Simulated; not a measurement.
The same group exchange along the group B, Al, Ga, In.

Computed with an electronic-structure code on PBE0-D4/def2-TZVP structures; ΔE is electronic, products minus reactants. CCSD(T)/CBS adds triple-zeta CCSD(T) − MP2 to the extrapolated MP2 energy (def2 sets, frozen cores). This one scheme is used for every species. DFT in def2-TZVPP. Elements past krypton have def2 core potentials. For Ga, In outer-core shells are correlated without core-valence functions, which leaves a few kJ/mol of doubt a bond. Scalar relativity is left out up to krypton. Each species was taken in one conformer, which may not be the lowest.

| reaction | HF/CBS(def2) (kJ/mol) | PBE-D4 (kJ/mol) | CCSD(T)/CBS(def2) (kJ/mol) |
| --- | --- | --- | --- |
| `OB(O)O[SiH3]` + `COC(C)=O` → `CC(=O)O[SiH3]` + `COB(O)O` | 25 | 18 | 21 |
| `[OH][Al]([OH])[O][SiH3]` + `COC(C)=O` → `CC(=O)O[SiH3]` + `C[O][Al]([OH])[OH]` | 53 | 41 | 47 |
| `[OH][Ga]([OH])[O][SiH3]` + `COC(C)=O` → `CC(=O)O[SiH3]` + `C[O][Ga]([OH])[OH]` | 47 | 34 | 39 |
| `[OH][In]([OH])[O][SiH3]` + `COC(C)=O` → `CC(=O)O[SiH3]` + `C[O][In]([OH])[OH]` | 48 | 34 | 43 |

Largest T1 diagnostic: 0.017, for `C[O][In]([OH])[OH]`.

Wall times of runs on species here (10 to 11 atoms): PBE-D4/def2-TZVPP single point (10 runs), 1.4 to 3.8 s each on 2 to 4 threads; PBE0-D4/def2-TZVP vibrational analysis (6 runs), 72 s to 2.9 min each on 4 threads. They ran on various AMD EPYC and Arm Neoverse processors (where recorded). Some hosts were shared with other jobs. The program was a development build.
